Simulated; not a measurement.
All-electron atom: Hs17+ in [Rn] 5f5 (the NIST ground configuration). Calculated with a radial shooting solver on a logarithmic mesh with Libxc functionals: scalar-relativistic Kohn-Sham, BLYP, spin-polarised, spherical densities, finite nucleus; open shells are filled with parallel spins first (spin-orbit coupling, left out, can overturn this in heavy ions); Fermi nuclear charge, rms radius 5.97 fm (estimated from 0.836 A^(1/3) + 0.57 fm).

Radial electron density D(r) = 4 pi r^2 rho(r):

| r (bohr) | D(r) (e/bohr) | spin D(r) |
|---|---|---|
| 0.00189 | 98.77 | -0.000176 |
| 0.002501 | 121.9 | -0.000209 |
| 0.003336 | 144.5 | -0.000236 |
| 0.004413 | 160.8 | -0.000255 |
| 0.005839 | 167.1 | -0.000278 |
| 0.007726 | 161.3 | -0.000348 |
| 0.01022 | 148.2 | -0.000555 |
| 0.01353 | 141.7 | -0.00101 |
| 0.0179 | 157.7 | -0.00175 |
| 0.02368 | 195.2 | -0.00239 |
| 0.03133 | 223.1 | -0.00119 |
| 0.04146 | 208.9 | 0.00975 |
| 0.05485 | 178.7 | 0.0660 |
| 0.07258 | 194.2 | 0.290 |
| 0.0968 | 221.5 | 0.972 |
| 0.1281 | 177.8 | 2.22 |
| 0.1695 | 146.9 | 3.23 |
| 0.2242 | 170.0 | 2.27 |
| 0.2967 | 125.6 | 0.0988 |
| 0.3925 | 70.06 | 1.76 |
| 0.5194 | 62.13 | 7.59 |
| 0.6872 | 41.95 | 9.13 |
| 0.9093 | 23.38 | 4.67 |
| 1.203 | 10.34 | 0.949 |
| 1.592 | 1.840 | 0.0467 |
| 2.106 | 0.08800 | -0.00107 |
| 2.787 | 0.0007298 | -0.0000282 |

D(r) has 4 maxima, at r = 0.00584, 0.0329, 0.0953, 0.226 bohr, and minima at 0.0131, 0.0585, 0.163 bohr, inside which lie 1.79, 10.57, 30.11 electrons.

Run time: the calculation behind this took 0.47 s (wall time) on one thread (processor not recorded).
